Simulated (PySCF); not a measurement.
# Which determinant of AtC lies lowest?

Unrestricted PBE0; basis At aug-cc-pVDZ-PP with ECP60, C aug-cc-pVDZ; scalar-relativistic core potentials; PySCF 2.14. Outer shells of the fragments: At 5d10 6s2 6p5; C 2s2 2p2.

Followed along the bond (rough minima from three points):

```tsv
2Ms+1	unpaired	⟨S²⟩ at the start	R at minimum (Å)	Te (eV)
2	π ↑	0.76	2.15	0.00
4	σ ↑, π ↑↑	3.76	2.16	1.54
```

Solutions found at the starting distance of 2.135 Å, counted from the lowest of them; the search is not exhaustive and high or unbound solutions are not listed, so other states can lie among these:

```tsv
2Ms+1	unpaired	term	E (eV)	⟨S²⟩	⟨Lz²⟩	μ (D)
2	π ↑	²Π	0.00	0.76	1.02	-1.85
4	σ ↑, π ↑↑	⁴Σ⁻	1.54	3.76	0.00	-1.39
2	σ ↑, π ↑↓	mixed	2.52	1.76	2.01	-1.90
2	σ ↓, π ↑↑	mixed	2.56	1.78	0.00	-2.03
4	π ↑↑↑	⁴Π	2.70	3.76	1.00	-3.89
2	π ↑↑↓	mixed	3.12	1.76	3.02	-3.88
2	σ ↑	²Σ⁺	3.14	0.76	0.00	-0.02
2	σ ↑	mixed	3.75	0.76	2.00	-2.38
4	σ ↑↑, π ↑	⁴Π	4.57	3.79	1.01	0.58
4	σ ↑, π ↑↑	mixed	5.20	3.76	2.01	-1.56
```

A term symbol is given only where ⟨S²⟩ and ⟨Lz²⟩ are close to those of a pure state; real π, δ and φ orbitals otherwise mix terms. A positive dipole means At(−)C(+).

Spin–orbit coupling is left out, which matters for elements this heavy, above all for dissociation energies. Counting both spins, an empty level lies below a filled one in some of these solutions, because spin and occupation are held.

Time and hardware: the PySCF run behind this (2 atoms in its input) took 6.6 s of wall time on one thread of Intel Xeon 6975P-C (Granite Rapids). The host was shared with other jobs, which can slow a run.
